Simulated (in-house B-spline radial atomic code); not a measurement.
# Ac⁷⁺: [Xe] 4f14 5d10 6s2 6p2

Level of theory: Dirac-Kohn-Sham LC-wPBE, spherical fractional occupations, Fermi nucleus of rms radius 5.66974 fm; calculated with an all-electron radial atomic-structure program (B-spline basis).

Z_r = [3n² - l(l+1)]/(2<r>); Z_e = n√(-2ε); the last column is Slater's effective charge. Values are occupation-weighted means over j. An effective charge above Z reflects the relativistic contraction of the inner shells.

| shell | electrons | ε (eV) | <r> (bohr) | Z_r | Z_e | Slater |
| --- | --- | --- | --- | --- | --- | --- |
| 1s | 2 | -106850 | 0.01433 | 104.64 | 88.62 | 88.70 |
| 2s | 2 | -19776 | 0.05946 | 100.91 | 76.25 | 84.85 |
| 2p | 6 | -16899 | 0.05487 | 91.12 | 70.49 | 84.85 |
| 3s | 2 | -4995.5 | 0.1546 | 87.30 | 57.48 | 77.75 |
| 3p | 6 | -4175.1 | 0.1573 | 79.46 | 52.55 | 77.75 |
| 3d | 10 | -3308.5 | 0.1442 | 72.81 | 46.78 | 67.85 |
| 4s | 2 | -1305.8 | 0.3376 | 71.10 | 39.19 | 61.25 |
| 4p | 6 | -1033.2 | 0.3603 | 63.83 | 34.86 | 61.25 |
| 4d | 10 | -713.06 | 0.3774 | 55.65 | 28.96 | 49.85 |
| 4f | 14 | -385.17 | 0.379 | 47.50 | 21.28 | 38.45 |
| 5s | 2 | -346.39 | 0.7144 | 52.49 | 25.23 | 31.35 |
| 5p | 6 | -262.79 | 0.7993 | 45.67 | 21.97 | 31.35 |
| 5d | 10 | -163.15 | 0.9489 | 36.36 | 17.31 | 17.85 |
| 6s | 2 | -117.77 | 1.508 | 35.81 | 17.65 | 12.65 |
| 6p | 2 | -87.965 | 1.741 | 30.44 | 15.26 | 12.65 |

The least bound orbital is 6p3/2 at -84.91 eV, and it is also the most diffuse (<r> = 1.791 bohr).

Spin-orbit splittings of the orbital energies (j = l + 1/2 above j = l - 1/2 when positive): 2p 3249 eV, 3p 741.9 eV, 3d 153.1 eV, 4p 190 eV, 4d 35.25 eV, 4f 8.888 eV, 5p 42.78 eV, 5d 6.324 eV, 6p 9.155 eV.

For the 1s electron the small component carries 11.8 % of the norm, the zero-frequency Breit interaction raises the level by 455.3 eV, self-energy by 306.7 eV, and vacuum polarisation lowers it by 72.96 eV.

Caution: exact exchange at fractional occupations of open shells leaves self-interaction of up to several eV.

Timing: the run behind this took 8.3 s of wall time on one thread (processor not recorded).
